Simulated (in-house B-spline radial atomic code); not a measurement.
Whole-atom quantities along the 33-electron series, configuration 1s2 2s2 2p6 3s2 3p6 3d10 4s2 4p1/2(2) 4p3/2(1). Breit and QED terms are first order and not part of the total energy; the density at the nucleus is averaged over the nuclear charge. Computed with a B-spline radial code for spherical atoms: Dirac-Hartree-Fock, jj configuration that fills j = l - 1/2 first, finite nuclei.

```
  ion    Z  E/Z² (Eh)  Σ<r²> (bohr²)  n(0)/Z³ (bohr⁻³)  Lamb diamagnetic shielding (ppm)  repulsion over attraction  Breit energy (eV)  self-energy (eV)  vacuum polarisation (eV)
Pu61+   94    -3.0035        0.86221            7.6331                           12106.9                   0.063269            1022.14           1011.94                   -246.99
Am62+   95    -3.0168        0.83686            8.0231                           12326.8                   0.062405            1061.46           1060.39                   -263.07
Cm63+   96    -3.0304        0.81245            8.5283                           12552.4                   0.061546             1102.1           1111.08                   -280.52
Bk64+   97     -3.044        0.78895             8.987                           12782.2                     0.0607            1143.95           1164.02                   -298.88
Cf65+   98    -3.0578        0.76632            9.4466                           13016.8                   0.059865             1187.1           1219.33                   -318.37
Es66+   99    -3.0719         0.7445            9.9592                             13257                   0.059036            1231.63           1277.13                   -339.26
Fm67+  100     -3.086        0.72346            10.472                           13502.6                   0.058218            1277.55           1337.56                   -361.45
Md68+  101    -3.1005        0.70315            11.054                           13754.6                   0.057405            1324.97           1400.84                   -385.29
No69+  102    -3.1151        0.68355            11.676                             14013                   0.056599            1373.91           1467.13                   -410.79
Lr70+  103    -3.1299        0.66463            12.277                           14277.3                   0.055803            1424.36           1536.61                   -437.79
Rf71+  104    -3.1451        0.64633            12.984                           14549.3                    0.05501            1476.52            1609.6                   -466.96
Db72+  105    -3.1604        0.62865             13.74                           14828.9                   0.054222            1530.38           1686.36                   -498.21
```

(1) With what power of Z does the column «Breit energy (eV)» change over this range?

Results:

(1) A fit of the logarithm of its size against log Z from Z = 94 to 105 has slope 3.65.

Timing: 12 timed runs behind this took 0.31 to 1 s of wall time each (median 0.49 s), on one thread (processor not recorded).
